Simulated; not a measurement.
C₂H₆BFSi, SMILES `B[Si@@H]1C[C@H]1F`. Charge 0, multiplicity 1. The geometry is a stationary point of PBE0-D4/def2-TZVP.

```xyz
11

B     1.156   -0.999    1.470
Si    0.713    0.403    0.190
C    -1.120    0.759   -0.186
C    -0.509   -0.126   -1.199
F    -0.343    0.399   -2.448
H     2.207   -1.079    2.030
H     0.328   -1.837    1.678
H     1.584    1.517   -0.241
H    -1.887    0.347    0.460
H    -1.303    1.778   -0.512
H    -0.826   -1.163   -1.244
```

(1) What is the dipole moment at PBE/def2-TZVPP? (Estimate.)

(2) And with r2SCAN, B3LYP, ωB97M-V? (Best estimate.)

(3) Give the Mulliken charges with PBE, ωB97M-V, r2SCAN in def2-TZVPP. (An estimate is asked.)

Answers

(1) Computed: 1.19 D, with components (-0.93, 0.04, 0.73) D in this frame, pointing from negative to positive charge.

(2) Computed: r2SCAN 1.28 D, B3LYP 1.38 D, ωB97M-V 1.56 D.

(3) The calculation gave: 
```
atom    PBE  ωB97M-V  r2SCAN
  B1  -0.10    -0.19   -0.09
 Si2   0.06     0.11    0.16
  C3  -0.20    -0.29   -0.20
  C4   0.09     0.06    0.13
  F5  -0.17    -0.21   -0.21
  H6   0.04     0.10    0.02
  H7   0.04     0.10    0.02
  H8  -0.05    -0.01   -0.07
  H9   0.10     0.11    0.08
 H10   0.10     0.13    0.09
 H11   0.09     0.10    0.07
```

B3LYP here is the variant with VWN-RPA as its local correlation; programs differ in this.

Wall times of runs on this molecule (11 atoms): PBE0-D4/def2-TZVPP single point, 2.7 s; wB97M-V/def2-TZVPP single point, 11 s; PBE0-D4/def2-TZVP relaxation, 36 s. They ran on 4 threads of Arm Neoverse V1. The hosts were shared, and the program was a development build.
